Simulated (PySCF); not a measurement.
Lowest singlet excitation (eV) of eight compounds of closed-shell metals: TDDFT-PBE beside TDDFT-ωB97X, computed with PySCF for isolated molecules in the bases named; differences from unrounded values. The eight are the first of their class met in an unordered collection, after screening for sound electronic states; none was chosen by its value. Each molecule has one DFT geometry for both levels.

| molecule | basis | TDDFT-ωB97X | TDDFT-PBE | difference |
|---|---|---|---|---|
| C2H3F2Ga, SMILES C=[CH][Ga]([F])[F] | def2-SVPD | 6.33 | 5.55 | -0.77 |
| Ga(H)(Cl)(OMe) (CH₄ClGaO), SMILES [GaH]([Cl])[O]C | def2-SVPD | 6.25 | 5.10 | -1.16 |
| Zn(Cl)(SMe) (CH3ClSZn), SMILES C[S][Zn][Cl] | def2-SVPD | 4.82 | 3.89 | -0.93 |
| AlH7O2Si2, SMILES [SiH3][SiH2][Al]([OH])[OH] | def2-SVPD | 6.25 | 5.53 | -0.73 |
| Al(H)(Me)(NCO) (C2H4AlNO), SMILES [CH3][AlH][N]=C=O | def2-SVPD | 5.65 | 4.72 | -0.94 |
| Ga(H)(F)2(AsH3) (AsF₂GaH₄), SMILES [AsH3].[F][GaH][F] (of its parts, which are bonded in the computed structure), neutral, multiplicity 1 | def2-SVPD | 7.33 | 6.24 | -1.09 |
| Mg(H)(iPr) (C3H8Mg), SMILES C[CH](C)[MgH] | def2-SVPD | 4.79 | 3.93 | -0.86 |
| GaF2Br, SMILES [F][Ga]([F])[Br] | def2-SVPD | 6.03 | 4.93 | -1.10 |

TDDFT-PBE lies below TDDFT-ωB97X in 8 and above it in 0 of the eight; the mean signed difference is -0.95 and the largest -1.16 eV.
